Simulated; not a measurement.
Computed with an electronic-structure code on PBE0-D4/def2-TZVP structures; ΔE is electronic, products minus reactants. CBS: MP2 limit from def2 TZ/QZ plus the TZ coupled-cluster correction, frozen cores. This one scheme is used for every species. Functionals use def2-TZVPP. def2 core potentials past Kr. For Sb outer-core shells are correlated without core-valence functions, which leaves a few kJ/mol of doubt a bond. Each species was taken in one conformer, which may not be the lowest.

Reaction (formal exchange of groups at the Al–C bond): `[CH3][AlH][C]#N` + `C=N[SiH2][SbH2]` → `[CH3][AlH][SiH2][SbH2]` + `C=NC#N`

```
                 species  PBE0 energy (Eh)
       `[CH3][AlH][C]#N`        -375.57459
       `C=N[SiH2][SbH2]`        -626.00978
`[CH3][AlH][SiH2][SbH2]`        -814.83666
                `C=NC#N`        -186.71014
```

(1) Work out ΔE.

Largest T1 diagnostic among the species: 0.016.

Results:

(1) ΔE = (-814.83666) + (-186.71014) − (-375.57459) − (-626.00978) = 0.03757 Eh = +98.6 kJ/mol. CCSD(T)/CBS gives +131.7 kJ/mol.

The D4 term adds −4.4 kJ/mol with B3LYP and −2.4 kJ/mol with PBE0; it sums over pairs of atoms, weighted by their polarisabilities, and B3LYP, whose exchange is more repulsive, gets the larger term. In def2-TZVPP, CCSD(T) changes the Hartree–Fock value by −39.5 kJ/mol (the triples alone add −8.4 kJ/mol) and MP2 changes it by −30.8 kJ/mol. From PBE to PBE0 (25 % exact exchange), in def2-TZVPP and without D4, ΔE moves by +12.8 kJ/mol.

B3LYP here is the variant with VWN-RPA as its local correlation; programs differ in this.

Wall-clock times of runs on species here (6 to 12 atoms): PBE0-D4/def2-TZVPP single point (4 runs), 1.5 to 4.4 s each on 2 to 4 threads; CCSD(T)/def2-TZVPP single point (4 runs), 3.4 s to 4.8 min each on 2 to 4 threads, plus one NVIDIA H100 GPU for one of the runs. They ran on various AMD EPYC and Arm Neoverse processors. The hosts and some GPUs were shared, and the program was a development build.
